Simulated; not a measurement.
Reactions of BH7SeSi2 (`[SiH3][SiH2]B[SeH]`).

Program: an electronic-structure code. Geometries: PBE0-D4/def2-TZVP. ΔE: electronic, gas phase. CCSD(T)/CBS adds triple-zeta CCSD(T) − MP2 to the extrapolated MP2 energy (def2 sets, frozen cores). This one scheme is used for every species, atoms too. For atomizations the MP2-based limit and the directly extrapolated one differ by several kJ/mol either way, and by 10 to 25 for some Ge, Se and Sn compounds, so smaller differences from it don't rank the levels. Open shells (•) are unrestricted, without spin–orbit coupling. Spin–orbit coupling would lower the free atoms: a little for B, Si; clearly for Se. Bonds to Se are less sure, by a few kJ/mol each and by 10 to 20 or more in all where they break to atoms, as the def2 sets lack core-valence functions. Scalar relativity is left out up to krypton. Each species was taken in one conformer, which may not be the lowest.

Task: Order these by ΔE at CCSD(T)/CBS, lowest first. (Estimate.)
A. `[SiH3][SiH2]B[SeH]` + `NBO` → `B[SiH2][SiH3]` + `NB(O)[SeH]`
B. `[SiH3][SiH2]B[SeH]` + `CCBS` → `[SiH3][SiH2]BS` + `CCB[SeH]`
C. `[SiH3][SiH2]B[SeH]` → B• + 7 H• + Se• + 2 Si•
D. `[SiH3][SiH2]B[SeH]` + CH₃NH₂ → `CN[SiH2][SiH3]` + `B[SeH]`
E. `[SiH3][SiH2]B[SeH]` + `O[SiH2]F` → `F[SiH2]O[SiH2][SiH3]` + `B[SeH]`
F. `[SiH3][SiH2]B[SeH]` + acetylene → `C#C[SeH]` + `B[SiH2][SiH3]`
G. `[SiH3][SiH2]B[SeH]` + `C=N` → `C=NB[SeH]` + disilane
H. `[SiH3][SiH2]B[SeH]` + H–F → `FB[SeH]` + disilane

Result: H (-28.6 kcal/mol), E (-22.8 kcal/mol), G (-19.2 kcal/mol), D (-9.1 kcal/mol), B (+0.6 kcal/mol), A (+16.4 kcal/mol), F (+36.5 kcal/mol), C (+778.6 kcal/mol).

Largest T1 diagnostic: 0.016, for `[SiH3][SiH2]BS`.

Wall-clock times of runs on species here (2 to 13 atoms): PBE0-D4/def2-TZVP relaxation (19 runs), 0.76 to 60 s each; PBE0-D4/def2-TZVP vibrational analysis (16 runs), 1.2 s to 4.3 min each. They ran on 2 to 4 threads of various AMD EPYC, Arm Neoverse and Intel Xeon processors (where recorded). Some hosts were shared, and the program was a development build.
